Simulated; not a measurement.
Consider the substitution at a C–C bond: `CC1(C)BN1` + `[OH][Sc]([OH])[OH]` → `C[O][Sc]([OH])[OH]` + `CC1BN1`.

Program: an electronic-structure code. Geometries: PBE0-D4/def2-TZVP. ΔE: electronic, gas phase. CCSD(T)/CBS adds triple-zeta CCSD(T) − MP2 to the extrapolated MP2 energy (def2 sets, frozen cores). For Sc outer-core shells are correlated without core-valence functions, which leaves a few kJ/mol of doubt a bond. Scalar relativity is left out up to krypton. One conformer a species, not always the lowest.

```csv
species,CCSD/def2-TZVPP energy (Eh)
`CC1(C)BN1`,-198.30748
`[OH][Sc]([OH])[OH]`,-987.45751
`C[O][Sc]([OH])[OH]`,-1026.67160
`CC1BN1`,-159.07133
```

Problem. Work out ΔE.

Solution. ΔE = (-1026.67160) + (-159.07133) − (-198.30748) − (-987.45751) = 0.02206 Eh = +13.8 kcal/mol. CCSD(T)/CBS gives +14.6 kcal/mol.

Largest T1 diagnostic among the species: 0.016.

The D4 term adds +1.3 kcal/mol with B3LYP and +0.7 kcal/mol with PBE0; it sums over pairs of atoms, weighted by their polarisabilities, and B3LYP, whose exchange is more repulsive, gets the larger term. In def2-TZVPP, CCSD(T) changes the Hartree–Fock value by +3.4 kcal/mol (the triples alone add +0.3 kcal/mol) and MP2 changes it by +5.1 kcal/mol.

B3LYP here is the variant with VWN-RPA as its local correlation; programs differ in this.

Wall times of runs on species here (7 to 13 atoms): PBE0-D4/def2-TZVPP single point (4 runs), 2.1 to 3.2 s each; PBE0-D4/def2-TZVP vibrational analysis (3 runs), 69 s to 2.5 min each. They ran on 2 to 4 threads of Arm Neoverse V1 or Intel Xeon Platinum 8488C (where recorded). Some hosts were shared, so the times are rough. The program was a development build.
